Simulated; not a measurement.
Breaking the Be1–H2 bond in BeClH (SMILES [BeH][Cl]) (multiplicity 1 held, fragments rigid). Energies count from the point at 1.323 Å.
Geometry at that point (charge 0, multiplicity 1):
```xyz
3

Be     0.00000     0.00000    -1.33527
H      0.00000     0.00000    -2.65794
Cl     0.00000     0.00000     0.47053
```

Restricted levels (R-, RO-) in cc, def2 and unpolarised 6-31G sets keep to the state of the molecule at rest. Active spaces are followed from a long bond inwards. Curves can end on different states.

Cores are frozen in the correlated methods.

Codes used: unnamed code (Gaussian orbitals).

R-PBE/aug-cc-pV(T+d)Z gives 115.70 kcal/mol for the energy at R = 4.233 Å.

### Question
Where do these levels fall relative to PBE: R-r2SCAN/aug-cc-pV(T+d)Z, R-B3LYP/aug-cc-pV(T+d)Z, R-wB97X-V/aug-cc-pV(T+d)Z, R-MP2/aug-cc-pV(T+d)Z, R-CCSD(T)/aug-cc-pV(T+d)Z, SC-NEVPT2 on CASSCF(2,2)/aug-cc-pV(T+d)Z, FIC-MRCISD+Q on CASSCF(2,2)/aug-cc-pV(T+d)Z.

### Answer
R-r2SCAN/aug-cc-pV(T+d)Z 7.90; R-B3LYP/aug-cc-pV(T+d)Z 9.98; R-wB97X-V/aug-cc-pV(T+d)Z 29.08; R-MP2/aug-cc-pV(T+d)Z 11.08; R-CCSD(T)/aug-cc-pV(T+d)Z -25.86; SC-NEVPT2 on CASSCF(2,2)/aug-cc-pV(T+d)Z -26.30; FIC-MRCISD+Q on CASSCF(2,2)/aug-cc-pV(T+d)Z -21.65 kcal/mol. 4 of 7 lie above PBE; the widest gap is to R-wB97X-V/aug-cc-pV(T+d)Z. With the bond stretched this far, restricted CCSD(T) breaks down (its curve tends to turn over), so its value, here below FIC-MRCISD+Q, reflects a failure of the method and is not the bond's true energy.

Doubts at one or more of the structures used: a restricted determinant that unrestricted orbitals would lower (R-PBE/aug-cc-pV(T+d)Z, R-r2SCAN/aug-cc-pV(T+d)Z, R-B3LYP/aug-cc-pV(T+d)Z, R-wB97X-V/aug-cc-pV(T+d)Z, R-MP2/aug-cc-pV(T+d)Z, R-CCSD(T)/aug-cc-pV(T+d)Z); other coupled-cluster roots lie near (R-CCSD(T)/aug-cc-pV(T+d)Z); T1 above 0.05 (R-CCSD(T)/aug-cc-pV(T+d)Z).

The program is a first-principles code.
